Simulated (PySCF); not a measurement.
trans-Sn(SMe2)2F4, C₄H₁₂F₄S₂Sn.
Bonds: Sn1–S2, Sn1–S11, Sn1–F20, Sn1–F21, Sn1–F22, Sn1–F23, S2–C3, S2–C4, S11–C12, S11–C13. Hydrogens: H5, H6, H7 on C3; H8, H9, H10 on C4; H14, H15, H16 on C12; H17, H18, H19 on C13.

Computed by this run: PySCF, PBE0-D3(BJ)/def2-SVP geometry optimisation, gas phase, def2 core potentials past Kr; density fitting, grid level 1; the optimiser is geomeTRIC in internal coordinates, started from a GFN2-xTB structure with every atom displaced at random (about 0.03 Å).

Step 0: E = -42674.9567 eV
```
atom  x, y, z in Å  |  force x, y, z in eV/Å
Sn1     0.0626   -0.0774    0.0136   -2.713   2.174  -0.195
S2     -0.1679   -0.0046    2.6712    0.595  -0.770  -0.542
C3     -1.4099   -1.3330    2.8599    2.716  -0.553   1.025
C4     -1.1382    1.4446    2.8711   -4.910  -2.523   2.299
H5     -2.1889   -1.2023    2.1719   -1.473   0.291  -1.345
H6     -1.6991   -1.3148    3.9105   -0.326  -0.078   0.191
H7     -0.8095   -2.2595    2.6519   -0.656   0.574   0.047
H8     -2.0261    1.3797    2.1774    0.792   0.040   0.353
H9     -1.5876    1.4830    3.9691    1.060  -0.141  -1.985
H10    -0.6584    2.3129    2.6828    2.317   3.074  -0.837
S11     0.1236   -0.0259   -2.6493    0.258  -0.058   0.095
C12     1.2646   -1.4346   -2.8563   -1.867   0.764  -1.832
C13     1.2534    1.3565   -2.9209    3.417  -3.502   1.843
H14     2.0420   -1.3376   -2.1807    2.074   0.293   1.553
H15     1.5628   -1.5104   -3.9097    0.165   0.136   0.050
H16     0.6710   -2.2808   -2.6043   -0.631  -1.087   0.371
H17     2.1736    1.2287   -2.2111   -1.623   0.126  -0.954
H18     1.6530    1.3401   -3.9049    0.075   0.016  -1.438
H19     0.8121    2.2277   -2.6611   -1.934   3.223   0.847
F20     2.0246   -0.0556   -0.0263   -0.159  -0.204   0.000
F21    -2.1460    0.0808    0.0113    2.797  -0.309   0.250
F22     0.1016    2.0325   -0.0313   -0.054  -2.223   0.097
F23    -0.0561   -2.0603   -0.0564    0.082   0.737   0.108
```

**Question.** Estimate the geometry and energy of step 1. (The exact step hangs on the optimiser's Hessian estimate; all steps are aligned on step 0, rigid shifts and turns removed.)

**Answer.** E = -42676.1747 eV, largest force 2.555 eV/Å
```
atom  x, y, z in Å  |  force x, y, z in eV/Å
Sn1     0.0883   -0.0810    0.0393   -2.053   1.520  -0.052
S2     -0.1587   -0.0140    2.6569    0.524  -0.464  -0.170
C3     -1.4005   -1.3345    2.8060    0.955  -0.077   0.333
C4     -1.1470    1.4499    2.8102   -2.126  -0.110   0.850
H5     -2.1785   -1.1814    2.0652   -0.306   0.085  -0.305
H6     -1.7437   -1.3324    3.8463   -0.209  -0.017   0.023
H7     -0.8284   -2.2591    2.6096   -0.272   0.139  -0.068
H8     -1.9929    1.3864    2.0948    0.412  -0.006   0.011
H9     -1.5922    1.5028    3.8476    0.589  -0.084  -0.735
H10    -0.5872    2.3454    2.6059    0.681   0.438  -0.219
S11     0.1050   -0.0283   -2.5985    0.026  -0.129  -0.009
C12     1.2390   -1.4318   -2.8192   -0.725   0.186  -0.380
C13     1.2261    1.3582   -2.8514    1.472  -0.787   0.895
H14     2.0619   -1.3284   -2.1252    0.508   0.076   0.273
H15     1.5345   -1.4926   -3.8740    0.142   0.082   0.018
H16     0.6460   -2.3082   -2.5604   -0.092  -0.280   0.141
H17     2.1065    1.2286   -2.1660   -0.684   0.041  -0.304
H18     1.6096    1.3542   -3.8702   -0.228   0.118  -0.452
H19     0.7314    2.2693   -2.5649   -0.512   0.606   0.038
F20     2.0378   -0.0774   -0.1336    0.141  -0.160   0.131
F21    -1.9965    0.0608    0.1782    1.689  -0.238  -0.162
F22     0.1188    1.9427    0.0010    0.018  -1.115   0.065
F23    -0.0220   -2.0397   -0.0192    0.051   0.175   0.080
```

The energy changes by -1.2180 eV. The first-order estimate −F·Δx gives -1.7871 eV and the mean of the old and new forces, exact on a quadratic surface, -1.2086 eV. The step makes an angle of 71° with the force vector and moves no atom by more than 0.225 Å.

The cost below is that of the whole optimisation. Hardware: 2 threads of an Intel Xeon 6975P-C, shared host. Cost: 4.7 min wall, 11 min CPU, 1.7 GiB resident at most.
